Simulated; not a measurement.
Results of a calculation; reference values are marked as such.
Task: The mean radii <r> (bohr) of the occupied orbitals of an atom or ion are listed with their occupations. Code: a radial shooting solver on a logarithmic mesh with Libxc functionals. Model: Dirac Kohn-Sham, PBE, spin-unpolarised, spherical densities, point nucleus.

orbital  occ.      <r>
1s1/2       2  0.01553
2s1/2       2  0.06464
2p1/2       2  0.05291
2p3/2       4  0.06208
3s1/2       2   0.1681
3p1/2       2   0.1587
3p3/2       4   0.1754
3d3/2       4   0.1521
3d5/2       6   0.1571
4s1/2       2   0.3698
4p1/2       2   0.3704
4p3/2       4   0.4052
4d3/2       4   0.4079
4d5/2       6   0.4189
4f5/2       6   0.4261
5s1/2       2   0.8100
4f7/2       8   0.4321
5p1/2       2   0.8596
5p3/2       4   0.9471
5d3/2       4    1.152
5d5/2       6    1.192
6s1/2       2    2.027
6p1/2       2    2.428
6p3/2       1    2.745
5f5/2       1    17.12

Name the element and its charge. Open shells, if any, fill j = l - 1/2 first.

Result: Z = 84, polonium, charge 0: Po in [Hg] 6p3 5f1. The 1s radius gives Z: for a bare nucleus <r> = (2 gamma + 1)/(2Z) with gamma = sqrt(1 - (Z/c)^2), 0.01536 bohr for Z = 84, and screening makes it slightly larger (0.01553 here). The occupations add up to 84, and the charge is Z minus that.

Time and hardware: the calculation behind this needed 0.34 s (wall time) on one thread (processor not recorded).
